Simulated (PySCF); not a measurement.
Magnetisability: SMILES C1C=C(C#N)CO[SiH2]1, C5H7NOSi

Geometry:
| atom | x (Å) | y (Å) | z (Å) |
| --- | --- | --- | --- |
| N1 | 3.460 | 1.238 | 0.421 |
| C2 | 2.385 | 0.890 | 0.219 |
| C3 | 1.071 | 0.455 | -0.044 |
| C4 | 0.013 | 1.178 | 0.352 |
| C5 | -1.383 | 0.768 | 0.077 |
| Si6 | -1.482 | -1.121 | 0.391 |
| O7 | -0.107 | -1.667 | -0.275 |
| C8 | 0.941 | -0.866 | -0.757 |
| H9 | 0.182 | 2.085 | 0.919 |
| H10 | -1.601 | 0.932 | -0.981 |
| H11 | -2.083 | 1.370 | 0.650 |
| H12 | -1.464 | -1.391 | 1.826 |
| H13 | -2.580 | -1.736 | -0.343 |
| H14 | 1.867 | -1.441 | -0.646 |
| H15 | 0.777 | -0.688 | -1.830 |

Method: GIAO KT3/pcSseg-1 magnetisability, rotational g tensor and spin-rotation constants, non-relativistic, gas phase (PySCF). Geometry: GFN2-xTB.

Q: What are the magnetisability and the molar susceptibility?

A: Isotropic -1099 × 10⁻³⁰ J/T², or -66.2 × 10⁻⁶ cm³/mol; principal values -1194, -1151, -952 × 10⁻³⁰ J/T², anisotropy 223 × 10⁻³⁰ J/T² (root of half the summed squared differences of the principal values). The susceptibility is in cgs units.

Q: Split it along the inertial axes a, b, c into diamagnetic and paramagnetic parts about the centre of mass, with the quadrupole moment.

A: 
```
axis  χ (10⁻⁶ cm³/mol)  diamagnetic (10⁻⁶ cm³/mol)  paramagnetic (10⁻⁶ cm³/mol)  summed x² of all electrons (Å²)  quadrupole Θ (D Å)
   a             -71.2                      -418.0                        346.8                            230.8              -16.39
   b             -57.9                     -1086.5                       1028.6                             73.2              +10.13
   c             -69.5                     -1290.0                       1220.6                             25.3               +6.25
```
Anisotropies 2χaa − χbb − χcc = -15.0 and 2χbb − χaa − χcc = +24.8 × 10⁻⁶ cm³/mol. Θ is traceless in Buckingham's convention.

Q: And the rotational g tensor?

A: 
| axis | rotational constant (GHz) | g | nuclear part | electronic part |
| --- | --- | --- | --- | --- |
| a | 3.9862 | -0.0409 | 0.6085 | -0.6494 |
| b | 1.1698 | -0.0279 | 0.5374 | -0.5653 |
| c | 0.9732 | -0.0169 | 0.5412 | -0.5581 |

Asymmetric top; isotopes 12C, 1H, 14N, 16O, 28Si; no vibrational averaging.

The PySCF run behind this (15 atoms in its input) took 72 s of wall time on one thread of Arm Neoverse N1, with a peak memory of 0.62 GiB. The host was shared, so the time is rough.
